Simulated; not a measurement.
Relaxation path of Cl4HSi2 (intended: SMILES Cl[SiH][Si](Cl)(Cl)Cl) (torsions set: Cl1-Si2-Si3-Cl4 = -60 deg). Calculation: PBE0/def2-TZVP, unrestricted.

SMILES: Cl[SiH][Si](Cl)(Cl)Cl
```xyz
7

Cl     2.5452    -1.2510    -0.1057
Si     1.2309     0.1263    -0.7723
Si    -0.8850    -0.0853     0.1052
Cl    -1.9464    -1.8012    -0.1858
Cl    -2.0774     1.4154    -0.5773
Cl    -0.7194     0.1561     2.1191
H      1.8523     1.4397    -0.5831
```
Charge 0, spin multiplicity 2.

Energy above the end point at the optimiser's evaluations (trial steps that it rejected included):

```
evaluation | kcal/mol
        1 | ############################## 2.78
        2 | ####### 0.67
        3 | # 0.09
        4 | # 0.05
        5 |  0.03
        6 | # 0.05
        7 |  0.01
        8 |  0.00
        9 |  0.00
       10 |  0.00
       11 |  0.00
       12 |  0.00
```

Distances along the way (Å):

```tsv
evaluation	Cl1–Si2	Si2–Si3	Si2–H7
1	2.02	2.30	1.47
3	2.05	2.33	1.49
5	2.05	2.33	1.49
7	2.05	2.33	1.49
9	2.05	2.33	1.49
12	2.05	2.33	1.49
```

Outcome: the intended bonds are there; minimum (C1). <S²> = 0.75.
